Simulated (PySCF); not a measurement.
Here is a job for PySCF.
```python
from pyscf import gto, scf, dft, solvent

mol = gto.Mole()
mol.atom = '''
    F     0.01888970    1.09187156   -0.24723650
    O    -0.02243225   -0.00276003    0.56897714
    F     0.00105008   -1.08941820   -0.25852096
'''
mol.basis = '6-31g*'
mol.verbose = 4
mol.build()

mf = dft.RKS(mol)
mf.xc = 'pbe0'
mf = mf.ddCOSMO()
mf.with_solvent.eps = 46.826
mf.kernel()
```

Problem. Predict the dipole moment from PBE0/6-31G*, ddCOSMO(dimethylsulfoxide) run with PySCF.

Solution. 0.15 D

Problem. Estimate the number of basis functions that PBE0/6-31G*, ddCOSMO(dimethylsulfoxide) returns for this input.

Solution. 42
